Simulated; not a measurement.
Removal energies from the tennessine ion Ts3+, [Rn] 5f14 6d10 7s2 7p2, by Delta-SCF beside the eigenvalue of the level emptied. All-electron calculation, scalar-relativistic Kohn-Sham, LDA (Slater exchange, Perdew-Wang correlation), spin-polarised, spherical densities, finite nucleus; Fermi nuclear charge, rms radius of each element as measured or else 0.836 A^(1/3) + 0.57 fm. Program: a radial shooting solver on a logarithmic mesh with Libxc functionals. Open shells are filled with parallel spins first.

| removed from | final configuration | Delta-SCF (eV) | -eigenvalue (eV) |
|---|---|---|---|
| 7p | [Rn] 5f14 6d10 7s2 7p1 | 35.226 | 30.857 |
| 7s | [Rn] 5f14 6d10 7s1 7p2 | 56.542 | 50.978 |
| 6d | [Rn] 5f14 6d9 7s2 7p2 | 65.842 | 58.783 |
| 6p | [Hg] 5f14 6p5 6d10 7s2 7p2 | 139.41 | 131.20 |

Cost: 5 timed runs behind this needed 0.31 to 0.32 s of wall time each (median 0.31 s), on one thread (processor not recorded).
